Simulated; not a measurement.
Values are calculated unless marked as measured or tabulated.
All-electron atom: Dy III in [Xe] 4f9.5 5d0.5 (fractional occupations, a model configuration). Code: a radial shooting solver on a logarithmic mesh with Libxc functionals. Model: Dirac Kohn-Sham, BLYP, spin-unpolarised, spherical densities, point nucleus; open shells fill j = l - 1/2 first.

Unscreened Slater integrals over Kohn-Sham orbitals (eV). Large and small components are both included. Empty in this configuration: 6s1/2.

| integral | value |
|---|---|
| F0(5d3/2,5d3/2) | 10.273 |
| F2(5d3/2,5d3/2) | 5.2501 |
| F0(5d3/2,4f7/2) | 13.264 |
| F2(5d3/2,4f7/2) | 3.1861 |
| G3(5d3/2,4f7/2) | 1.2840 |
| G5(5d3/2,4f7/2) | 0.95420 |
| F0(5d3/2,4f5/2) | 13.290 |
| F2(5d3/2,4f5/2) | 3.1376 |
| G1(5d3/2,4f5/2) | 1.6316 |
| G3(5d3/2,4f5/2) | 1.2397 |
| F0(5d3/2,5p3/2) | 12.142 |
| F2(5d3/2,5p3/2) | 5.6661 |
| G1(5d3/2,5p3/2) | 6.6087 |
| G3(5d3/2,5p3/2) | 4.0306 |
| F0(5d3/2,6s1/2) | 8.2304 |
| G2(5d3/2,6s1/2) | 2.6683 |
| F0(4f7/2,4f7/2) | 30.213 |
| F2(4f7/2,4f7/2) | 14.000 |
| F4(4f7/2,4f7/2) | 8.7162 |
| F6(4f7/2,4f7/2) | 6.2520 |
| F0(4f7/2,4f5/2) | 30.465 |
| F2(4f7/2,4f5/2) | 14.132 |
| F4(4f7/2,4f5/2) | 8.8013 |
| G2(4f7/2,4f5/2) | 14.098 |
| G4(4f7/2,4f5/2) | 8.7812 |
| G6(4f7/2,4f5/2) | 6.2998 |
| F0(4f7/2,5p3/2) | 18.939 |
| F2(4f7/2,5p3/2) | 6.4452 |
| G2(4f7/2,5p3/2) | 3.4683 |
| G4(4f7/2,5p3/2) | 2.6368 |
| F0(4f7/2,6s1/2) | 9.4553 |
| G3(4f7/2,6s1/2) | 0.40207 |
| F0(4f5/2,4f5/2) | 30.721 |
| F2(4f5/2,4f5/2) | 14.269 |
| F4(4f5/2,4f5/2) | 8.8896 |
| F0(4f5/2,5p3/2) | 19.005 |
| F2(4f5/2,5p3/2) | 6.3942 |
| G2(4f5/2,5p3/2) | 3.3797 |
| G4(4f5/2,5p3/2) | 2.5804 |
| F0(4f5/2,6s1/2) | 9.4666 |
| G3(4f5/2,6s1/2) | 0.39029 |
| F0(5p3/2,5p3/2) | 15.793 |
| F2(5p3/2,5p3/2) | 8.4755 |
| F0(5p3/2,6s1/2) | 8.9433 |
| G1(5p3/2,6s1/2) | 0.83921 |
| F0(6s1/2,6s1/2) | 7.2986 |

Time and hardware: the run behind this took 0.27 s of wall time on one thread (processor not recorded).
